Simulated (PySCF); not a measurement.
Match the calculated data to a structure.

All candidates are C5H12Si2.

* UV, strongest line: among the 8 lowest singlet transitions: S4 at 7.13 eV (174 nm, f = 0.490) [TDDFT PBE0/def2-SVPD]
* Triplet: lowest triplet excitation (Tamm–Dancoff): 4.62 eV [TDA PBE0/def2-SVPD]
* Rotational structure: rotational constants A, B, C: 2.532, 0.652, 0.538 GHz [GFN2-xTB]
* Polarisability: 116.5 au [PBE0/def2-SVPD]
* UV, first state: lowest singlet excitation: 5.65 eV (219 nm, f = 0.000) [TDDFT PBE0/def2-SVPD]
* Dipole: 0.74 D [PBE0/def2-SVPD]

The electronic properties come from PySCF, for the isolated species, density fitting. Levels stand in brackets. One conformer (not necessarily the lowest) at the GFN2-xTB geometry, without solvent, vibrations or thermal averaging.

Question: Which candidate is it?
A. `CCC[SiH2]C#C[SiH3]`
B. `[SiH3]/C=C(/[SiH3])C1CC1`
C. `C=C[Si@@H]1C[SiH2][C@H]1C`

Answer: A. It is `CCC[SiH2]C#C[SiH3]`. Numbering: `[CH3:1][CH2:2][CH2:3][SiH2:4][C:5]#[C:6][SiH3:7]`. Its formula, C5H12Si2, gives 2 degrees of unsaturation: 0 rings and 2 π bonds in the structure found. The optimised geometry has point group C1 and is an asymmetric top.

The others, at the same levels:
- `[SiH3]/C=C(/[SiH3])C1CC1` fails: its computed lowest triplet excitation (Tamm–Dancoff) is 3.75 eV (against 4.62 eV), strongest line among the 8 lowest singlet transitions is S1 at 5.78 eV (215 nm, f = 0.262) (against S4 at 7.13 eV) and rotational constant A is 2.237 GHz (against 2.532 GHz).
- `C=C[Si@@H]1C[SiH2][C@H]1C` fails: its computed lowest singlet excitation is 5.34 eV (232 nm, f = 0.014) (against 5.65 eV), lowest triplet excitation (Tamm–Dancoff) is 4.08 eV (against 4.62 eV) and static isotropic polarisability is 110.2 au (against 116.5 au).

Each candidate is one conformer, not necessarily the lowest. The conformers computed, where there is a choice (atom-mapped SMILES and torsion angles):
- `[CH3:1][CH2:2][CH2:3][SiH2:4][C:5]#[C:6][SiH3:7]`: C1–C2–C3–Si4 179°, C2–C3–Si4–C5 -60°
- `[SiH3:1]/[CH:2]=[C:3](/[SiH3:4])[CH:5]1[CH2:6][CH2:7]1`: C2–C3–C5–C6 -132°
- `[CH2:1]=[CH:2][Si@@H:3]1[CH2:4][SiH2:5][C@H:6]1[CH3:7]`: C1–C2–Si3–C4 58°

Time and hardware: 3 timed runs behind this (TDDFT PBE0/def2-SVPD; inputs of 19 atoms) took 62 to 98 s of wall time each, on one thread of various Arm Neoverse and Intel Xeon processors. The hosts were shared with other jobs, which can slow a run.
